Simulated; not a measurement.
A set of 12 reactions (hydrogenolysis), with CCSD(T)/CBS values in kJ/mol:

| reaction | ΔE |
| --- | --- |
| `C[N](C)[Mg][F]` + H₂ → `C[N](C)[MgH]` + H–F | 159.2 |
| `N[SiH]([SiH3])[SnH3]` + H₂ → `N[SiH2][SiH3]` + `[SnH4]` | 13.5 |
| `C[SiH2][Si](F)(F)F` + H₂ → `C[SiH2][SiH](F)F` + H–F | 142.1 |
| `C[Se][GaH][Cl]` + H₂ → `C[Se][GaH2]` + HCl | 108.6 |
| `F[C]1(S)[O][GeH2]1` + H₂ → `F[CH]1[O][GeH2]1` + H₂S | -58.2 |
| `FC([SiH3])CCl` + H₂ → `FCCCl` + SiH₄ | -45.5 |
| `[CH3][Al]([Cl])[Br]` + H₂ → `[CH3][AlH][Cl]` + HBr | 150.7 |
| `C=C(O)C#N` + H₂ → `C=CC#N` + H₂O | -96.4 |
| `B[Si](C)(N)O` + H₂ → BH₃ + `C[SiH](N)O` | -43.7 |
| `CCSSC` + H₂ → `CSSC` + CH₄ | -61.3 |
| `[CH3][Al]1[CH2][SnH2]1` + H₂ → `[CH2]1[AlH][SnH2]1` + CH₄ | -16.8 |
| `CC1=C(F)C1C` + H₂ → `CC1=CC1C` + H–F | -119.7 |

Gas-phase electronic energies from the program, PBE0-D4/def2-TZVP geometries. CCSD(T)/CBS adds triple-zeta CCSD(T) − MP2 to the extrapolated MP2 energy (def2 sets, frozen cores). This one scheme is used for every species. Functionals use def2-TZVPP. B3LYP here is the variant with VWN-RPA as its local correlation; programs differ in this. Elements past krypton have def2 core potentials. For Br, Ga, Ge, Mg, Se, Sn outer-core shells are correlated without core-valence functions, which leaves a few kJ/mol of doubt a bond. Scalar relativity is left out up to krypton. Each species was taken in one conformer, which may not be the lowest.

(1) Give the mean, mean absolute and largest difference (level minus CCSD(T)/CBS, kJ/mol) for: PBE-D4, r2SCAN-D4, PBE0-D4, ωB97X-V, PBE, PBE0, B3LYP, HF/def2-TZVPP, SCS-MP2/def2-TZVPP, CCSD(T)/def2-TZVPP, HF/def2-QZVPP, MP2/def2-QZVPP, HF/CBS(def2), MP2/CBS(def2). (Estimate.)

The largest T1 diagnostic in the set is 0.015, for `F[CH]1[O][GeH2]1` (customary mark 0.02).

CCSD(T)/CBS is a level of theory with its own doubt, and the functionals carry their triple-zeta basis error, so these figures describe this set and don't rank the functionals.

## Answers

(1) The program gave:
| level | mean | mean absolute | largest |
| --- | --- | --- | --- |
| PBE-D4 | 5.7 | 9.1 | 24.9 |
| r2SCAN-D4 | 6.2 | 6.9 | 21.0 |
| PBE0-D4 | 0.5 | 5.1 | 13.6 |
| ωB97X-V | -0.6 | 5.4 | 15.7 |
| PBE | 1.4 | 8.1 | 24.3 |
| PBE0 | -3.4 | 7.4 | 13.0 |
| B3LYP | -5.7 | 9.5 | -18.4 |
| HF/def2-TZVPP | -19.3 | 19.3 | -41.9 |
| SCS-MP2/def2-TZVPP | -2.1 | 4.0 | -12.0 |
| CCSD(T)/def2-TZVPP | -2.6 | 4.2 | -10.1 |
| HF/def2-QZVPP | -19.0 | 19.3 | -41.9 |
| MP2/def2-QZVPP | 4.1 | 5.0 | 9.5 |
| HF/CBS(def2) | -19.0 | 19.4 | -42.0 |
| MP2/CBS(def2) | 5.1 | 6.2 | 11.1 |

Wall times of runs on species here (2 to 13 atoms): PBE-D4/def2-TZVPP single point (34 runs), 0.1 to 8 s each on 2 to 4 threads; CCSD(T)/def2-QZVPP single point (12 runs), 0.15 to 20 s each on 2 threads, plus one NVIDIA H100 GPU for 3 of the runs; PBE0-D4/def2-TZVP relaxation (34 runs), 0.15 s to 2.7 min each on 2 to 4 threads, plus one NVIDIA H100 GPU for one of the runs; PBE0-D4/def2-TZVP vibrational analysis (28 runs), 0.15 s to 9.3 min each on 2 to 4 threads, plus one NVIDIA H100 GPU for one of the runs. They ran on various AMD EPYC, Arm Neoverse and Intel Xeon processors (where recorded). Some hosts and some GPUs were shared with other jobs. The program was a development build.
